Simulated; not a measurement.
Consider the ligand exchange at the Si–C bond: `C[AsH]C[SiH3]` + `C=CS` → `C=CS[SiH3]` + `C[AsH]C`.

Isolated molecules relaxed with PBE0-D4/def2-TZVP; ΔE leaves out vibrations. CCSD(T)/CBS adds triple-zeta CCSD(T) − MP2 to the extrapolated MP2 energy (def2 sets, frozen cores). This one scheme is used for every species. DFT in def2-TZVPP. B3LYP here is the variant with VWN-RPA as its local correlation; programs differ in this. HSE06 is defined as in plane-wave codes. For As outer-core shells are correlated without core-valence functions, which leaves a few kJ/mol of doubt a bond. Scalar relativity is left out up to krypton. One conformer a species, not always the lowest.

`C[AsH]C[SiH3]`:

```xyz
13

C    -2.253   -0.606    0.538
As   -1.039    0.160   -0.809
C     0.672   -0.422   -0.009
Si    2.117    0.640   -0.541
H    -1.935   -0.368    1.553
H    -3.259   -0.219    0.372
H    -2.274   -1.689    0.409
H    -1.010    1.558   -0.195
H     0.594   -0.421    1.082
H     0.841   -1.452   -0.334
H     3.402    0.077   -0.045
H     2.181    0.723   -2.025
H     1.963    2.017    0.002
```

`C=CS`:

Cartesian coordinates in Å:
```
C 0.312 -0.387 1.028
C -0.145 0.235 -0.052
S 0.101 -0.351 -1.684
H 0.873 -1.312 0.970
H 0.130 0.027 2.011
H -0.704 1.159 0.032
H -0.568 0.629 -2.305
```

`C=CS[SiH3]`:

Z-matrix (Å, degrees):
```
Si
S 1 2.134
H 1 1.485 2 112.1
H 1 1.483 2 105.8 3 -120.0
H 1 1.487 2 109.5 3 120.7
C 2 1.761 1 99.3 3 -69.5
C 6 1.326 2 123.0 1 147.4
H 6 1.086 2 116.0 1 -36.3
H 7 1.084 6 122.0 2 -3.8
H 7 1.084 6 120.3 2 175.5
```

`C[AsH]C`:

```xyz
10

C    -0.934    1.073    0.455
As    0.833    0.266    0.774
C     0.872   -0.904   -0.809
H    -0.847    1.782   -0.369
H    -1.247    1.617    1.346
H    -1.684    0.321    0.206
H     0.328   -0.809    1.733
H     1.045   -0.286   -1.691
H     1.698   -1.608   -0.715
H    -0.062   -1.453   -0.930
```

```tsv
level	ΔE (kJ/mol)	difference from CCSD(T)/CBS
PBE-D4	-55.4	-1.4
BLYP-D4	-54.6	-0.6
B97M-V	-56.8	-2.8
r2SCANh-D4	-56.4	-2.4
r2SCAN0-D4	-56.6	-2.6
B2PLYP	-56.1	-2.1
B3LYP	-56.3	-2.3
HSE06	-56.7	-2.7
RPA@PBE/def2-TZVPP	-49.5	4.5
HF/def2-SVP	-56.3	-2.3
CCSD/def2-SVP	-50.2	3.8
CCSD(T)/def2-SVP	-50.0	4.0
MP2/def2-TZVPP	-55.4	-1.4
SCS-MP2/def2-TZVPP	-54.7	-0.7
CCSD/def2-TZVPP	-52.3	1.7
HF/def2-QZVPP	-58.6	-4.6
CCSD(T)/CBS	-54.0	0
```

Largest T1 diagnostic among the species: 0.012.

In def2-TZVPP, CCSD(T) changes the Hartree–Fock value by +6.3 kJ/mol (the triples alone add −0.1 kJ/mol) and MP2 changes it by +3.4 kJ/mol. Leaving LDA and LC-ωPBE aside and taking each functional with its dispersion term where it has one, the values, not all of them listed here, spread over 3.5 kJ/mol, from B97M-V to CAM-B3LYP-D4. LDA lies +5.1 kJ/mol from PBE without D4.

CCSD(T)/CBS has its own doubt, a few kJ/mol and more with outer-core shells, so smaller differences from it don't rank the levels.

Wall times of runs on species here (7 to 13 atoms): LC-wPBE/def2-TZVPP single point (2 runs), 0.7 to 4.4 s each on 4 threads; PBE0-D4/def2-TZVPP single point (4 runs), 0.75 to 6 s each on 2 to 4 threads; r2SCAN0-D4/def2-TZVPP single point (4 runs), 1.1 to 7.5 s each on 2 to 4 threads; r2SCANh-D4/def2-TZVPP single point (4 runs), 1.2 to 8 s each on 2 to 4 threads; PBE0-D4/def2-TZVP relaxation (4 runs), 4.5 s to 1.8 min each on 2 to 4 threads; CCSD(T)/def2-QZVPP single point, 5.6 min on 4 threads. They ran on Intel Xeon Platinum 8488C or virtual AMD Turin (where recorded). Some hosts were shared with other jobs. The program was a development build.
